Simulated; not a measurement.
`O=[N+]([O-])c1ccccc1`. Total charge 0; spin multiplicity 1. The geometry is a stationary point of PBE0-D4/def2-TZVP. It is one conformer, not always the lowest.

```xyz
14

O    -1.244    2.804    0.090
N    -0.712    2.029    0.856
O    -0.526    2.236    2.035
C    -0.261    0.743    0.313
C    -0.466    0.477   -1.029
C    -0.037   -0.739   -1.534
C     0.583   -1.660   -0.700
C     0.778   -1.371    0.643
C     0.355   -0.160    1.163
H    -0.952    1.216   -1.650
H    -0.188   -0.968   -2.582
H     0.916   -2.610   -1.101
H     1.262   -2.092    1.291
H     0.491    0.097    2.204
```

(1) What is the dipole moment at B3LYP/def2-TZVPP? (Best estimate.)

(2) And with PBE, r2SCAN, ωB97M-V? (Best estimate.)

(3) Give the Mulliken charges with B3LYP, ωB97M-V, r2SCAN in def2-TZVPP. (Estimate.)

## Answers

(1) The program gave: 4.58 D, with components (1.41, -4.01, -1.69) D in this frame, pointing from negative to positive charge.

(2) The calculation gave: PBE 4.33 D, r2SCAN 4.50 D, ωB97M-V 4.48 D.

(3) Computed: 
```
atom  B3LYP  ωB97M-V  r2SCAN
  O1  -0.31    -0.31   -0.35
  N2   0.42     0.45    0.54
  O3  -0.31    -0.31   -0.35
  C4   0.02     0.00   -0.01
  C5  -0.13    -0.11   -0.11
  C6  -0.10    -0.10   -0.07
  C7  -0.12    -0.10   -0.09
  C8  -0.10    -0.10   -0.07
  C9  -0.13    -0.11   -0.11
 H10   0.17     0.16    0.14
 H11   0.14     0.13    0.11
 H12   0.14     0.13    0.11
 H13   0.14     0.13    0.11
 H14   0.17     0.16    0.14
```

B3LYP here is the variant with VWN-RPA as its local correlation; programs differ in this.

Wall times of runs on this molecule (14 atoms): PBE0-D4/def2-TZVPP single point, 8 s; B97M-V/def2-TZVPP single point, 8.5 s; wB97M-V/def2-TZVPP single point, 10 s; PBE0-D4/def2-TZVP relaxation, 23 s; PBE0-D4/def2-TZVP vibrational analysis, 3.4 min. They ran on one NVIDIA H100 GPU, with 2 threads of AMD EPYC 7R13. The hosts and some GPUs were shared, so the times are rough. The program was a development build.
